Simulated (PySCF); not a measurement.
**Structure from 2D NMR**

Compound of formula C4H9F3N2Si. Correlations simulated from computed shifts and the bond graph:

HSQC (one-bond C–H):
| δH | δC |
| --- | --- |
| 6.37 | 137.2 |
| 2.18 | 25.3 |

HMBC (two and three bonds, from the bond graph):
| δH | δC |
| --- | --- |
| 6.37 | 169.2, 132.3, 25.3 |
| 5.59 | 169.2, 137.2, 25.3 |
| 2.18 | 169.2, 137.2 |

Carbons without hydrogens: δ 169.2, 132.3.

- GFN2-xTB geometry
- shielding tensors at PBE0/pcSseg-1 (GIAO)
- code: PySCF 2.14.0 with density-fitted response routines
- relativity neglected, one averaged value for each set of equivalent atoms, isolated molecule, one conformer

Referencing at the same level of theory: 1H (31.72 ppm) and 13C (186.93 ppm) against TMS.

Exchangeable hydrogens are left out of these lists.

Assemble the structure.

## Answers

SMILES C/C(=C/C(F)(F)F)[SiH](N)N.

Atom-mapped SMILES (the numbers label the heavy atoms): `[CH3:1]/[C:2](=[CH:3]/[C:4]([F:5])([F:6])[F:7])[SiH:8]([NH2:9])[NH2:10]`; H(Xn) means a hydrogen on atom n.

1. δC 169.2 is C2, a fully substituted alkene carbon.
2. δC 137.2 is C3, an alkene CH (δH 6.37).
3. δC 132.3 is C4, a CF3 carbon.
4. δC 25.3 is C1, an allylic methyl carbon (δH 2.18).
5. HMBC from δH 6.37 reaches the proton-free carbons C2, C4.
6. HMBC from δH 5.59 reaches the proton-free carbon C2.
7. HMBC from δH 2.18 reaches the proton-free carbon C2.

The data come from this structure; uniqueness wasn't tested.

The OH or NH signal is concentration- and solvent-dependent in practice; the value given is the gas-phase one. Shifts are as computed. Against solution values, carbons near 30 ppm lie about +3 ppm off and those near 130 ppm about +5 ppm. Of 1211 compounds with measured shifts, 218 miss one by over three times the rms of a fit or turn the order of signals round; such compounds aren't used in these exercises.

Run time: the PBE0/pcSseg-1 NMR shielding run behind this (19 atoms in its input) took 1.7 min of wall time on one thread of Arm Neoverse N1, with a peak memory of 0.98 GiB. The host was shared with other jobs, which can slow a run.
